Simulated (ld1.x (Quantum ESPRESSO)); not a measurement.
## u(r) = r·R(r): atom against pseudo-atom (protactinium)

Columns: radius, all-electron u(r) and pseudo u(r) of the 5d shell (level -96.01 eV) of protactinium in the configuration [Xe] 4f14 5d10 5f2 6s2 6p6 6d1 7s1.5 7p0; LDA (PZ), scalar-relativistic, PAW scheme, ld1.x (Quantum ESPRESSO) 7.5.

```tsv
r (bohr)	all-electron	pseudo
0.130	0.2652	0.0069
0.260	-0.6622	0.0516
0.390	-0.2763	0.1559
0.520	0.5050	0.3161
0.650	1.0276	0.5037
0.780	1.2172	0.6752
0.910	1.1824	0.7889
1.040	1.0373	0.8200
1.170	0.8565	0.7684
1.300	0.6802	0.6579
1.430	0.5262	0.5242
1.560	0.3995	0.3996
1.690	0.2992	0.2992
1.820	0.2219	0.2219
1.950	0.1632	0.1632
2.080	0.1194	0.1194
2.210	0.0869	0.0869
2.340	0.0630	0.0630
2.470	0.0456	0.0456
2.600	0.0329	0.0329
2.730	0.0237	0.0237
2.860	0.0170	0.0170
2.990	0.0122	0.0122
3.120	0.0087	0.0087
3.250	0.0063	0.0063
3.380	0.0045	0.0045
```

(1) How many radial nodes do the two functions have?

(2) At about which radius was the pseudo-wave matched?

(3) Is the pseudo-wave norm-conserving?

Answers

(1) The all-electron 5d function has n − l − 1 = 2; the pseudo-wave has 0, since the states of the same l below it are removed with the core.

(2) 1.65 bohr, where the columns begin to agree (steps of 0.13 bohr).

(3) No, it belongs to a PAW set: the norm inside the radius is not constrained, and the difference is carried by the augmentation charge.

Cost: the run behind this took 10 s of wall time on one thread (processor not recorded).
